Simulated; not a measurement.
Results of a calculation; reference values are marked as such.
Excited configurations of neutral radon: one electron is placed in a higher orbital outside [Hg] 6p5. The ground configuration is [Rn]. Code: a radial shooting solver on a logarithmic mesh with Libxc functionals. Model: scalar-relativistic Kohn-Sham, SCAN, spin-unpolarised, spherical densities, finite nucleus; meta-GGA in the generalised Kohn-Sham scheme; Fermi nuclear charge, rms radius 5.6915 fm. Excitation = E - E(ground); binding = E(ion) - E, where the ion is the core of charge +1; n* = 1/sqrt(2 binding) in atomic units, and the quantum defect is n - n*.

outer orbital  excitation (eV)  binding (eV)     n*  quantum defect  eigenvalue (eV)  <r> (bohr)
5f                      11.251         0.851  3.997           1.003           -0.387       18.41
6d                      10.308         1.795  2.753           3.247           -0.593       8.026
6f                      11.521         0.582  4.835           1.165           -0.324       31.32
7s                       8.498         3.604  1.943           5.057           -2.098       5.870
7p                       9.917         2.186  2.495           4.505           -1.183       8.558
7f                      11.685         0.418  5.706           1.294           -0.251       47.19

Estimate the row for 7d.

Answer. excitation (eV) 10.987; binding (eV) 1.116; n* 3.492; quantum defect 3.508; eigenvalue (eV) -0.569; <r> (bohr) 16.11. The Delta-SCF ionisation energy is 12.103 eV (NIST Atomic Spectra Database: 10.749 eV, measured). Self-interaction in the functional shifts the binding energies and quantum defects, so they are the method's values and not measured ones. Spin polarisation and multiplet splitting are left out, so open shells lie too high by an amount that depends on their filling. Spin-orbit splitting is averaged out at the scalar-relativistic level.

Beside tabulated values, note that spin-unpolarised runs miss the spin-polarisation part of the exchange energy of open shells, and scalar-relativistic runs lack spin-orbit coupling.

Timing: 9 timed runs behind this took 0.21 to 1.3 s of wall time each (median 0.24 s), on one thread (processor not recorded).
